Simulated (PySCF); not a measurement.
Computed structure and properties of [RaO(OH)]−

System: [RaO(OH)]− (singlet); start: template (C1). Method: PySCF 2.14.0, RKS PBE0, Ra CRENBL with ECP78, O def2-SVP, H def2-SVP; non-relativistic Hamiltonian with scalar-relativistic core potentials where named; density fitting; no spin-orbit coupling.

Input of the relaxation:

```python
mol = gto.M(atom='''
Ra     0.03491    -0.00035    -0.11984
O      1.94641    -0.00035     0.73566
O     -2.23819    -0.00035     0.89746
H     -3.19779     0.09025     0.95656''',
    basis={'Ra': 'CRENBL', 'O': 'def2-SVP', 'H': 'def2-SVP'},
    ecp={'Ra': 'CRENBL'},
    charge=-1, spin=0)
mf = dft.RKS(mol, xc='PBE0')
mf.grids.atom_grid = (50, 194)
mf = mf.density_fit()  # fitting sets: Ra AutoAux, O def2-universal-JKFIT, H def2-universal-JKFIT
mf.conv_tol = 1e-08; mf.max_cycle = 55
mf.kernel(dm0)  # dm0: converged density of the start geometry
# quasi-Newton relaxation in Cartesian coordinates to a largest gradient under 0.00045 Eh/bohr, steps kept in the point group
```

Run from Python with OMP_NUM_THREADS=2; the lines above give its settings. Where DIIS fails, smearing, a level shift and second-order steps follow.
It took 27 s on 2 threads of Intel(R) Xeon(R) 6975P-C (Granite Rapids), on a shared host, from the converged density of the start.

Course of the relaxation:

```tsv
step	energy above end (eV)	largest force component within the symmetry (eV/Å)
0	0.4823	2.328
1	0.2796	0.835
2	0.2094	0.365
3	0.1985	0.359
4	0.1712	0.600
5	0.1407	0.514
6	0.1135	0.765
7	0.0986	0.703
17	0.0043	0.207
18	0.0017	0.147
19	-0.0002	0.053
20	-0.0001	0.088
21	-0.0001	0.025
22	0.0000	0.003
```
(The steps between are left out.)

Relaxed geometry (Cs):

```xyz
4

Ra   -0.0528   -0.0448   -0.5638
O     1.3337    0.0364    1.1682
O    -2.2976    0.0208    0.4569
H    -2.4380    0.0768    1.4086
```

```csv
contact,Å
Ra1–O2 (O),2.220
Ra1–O3 (OH),2.467
```

On the finer grid (75, 302):

```
HOMO                                                          : 0.19 eV
LUMO                                                          : 2.11 eV
Dipole about the centre of mass                               : 7.14 D
Set of Mulliken populations of Ra1 outside the core potential : s 2.16, p 6.35, d 1.18
D3(BJ) dispersion energy (not in the energies)                : -0.041 eV
```

```tsv
atom	Mulliken (e)	Löwdin (e)	spin (e)
Ra1	0.31	0.14	0.00
O2	-0.77	-0.67	0.00
O3	-0.67	-0.50	0.00
H4	0.13	0.03	0.00
```

The gap is small, and the closed shell wasn't tested for a lower spin-broken solution. The highest filled level lies above zero, as often for anions with such functionals and bases; it isn't the detachment energy.

On the grid (50, 194), as all that follows. Harmonic modes: a minimum; lowest 114 cm⁻¹ (negative: unstable), highest 3879 cm⁻¹, zero-point energy 0.350 eV.

Rigid scan of O along the line from its metal:

(distance to O2 (Å), energy (eV)): (1.92, 0.983), (2.02, 0.380), (2.12, 0.083), (2.22, 0.000), (2.32, 0.065), (2.42, 0.230), (2.52, 0.457), (2.67, 0.856)

Taking off one OH (charge -1, singlet; the rest: singlet) in vacuum, both parts rigid, costs 4.19 eV; the small basis without counterpoise inflates it.

Rigid scan of OH along the line from its metal:

distance to O3 (Å), energy (eV) and a bar:
```
     2.17      0.567 #########
     2.27      0.218 ###
     2.37      0.048 #
     2.47      0.000 
     2.57      0.037 #
     2.67      0.128 ##
     2.87      0.399 ######
     3.17      0.863 #############
     3.57      1.425 ######################
     4.07      1.965 ##############################
```

One start shape was tried, so this needn't be the lowest isomer.
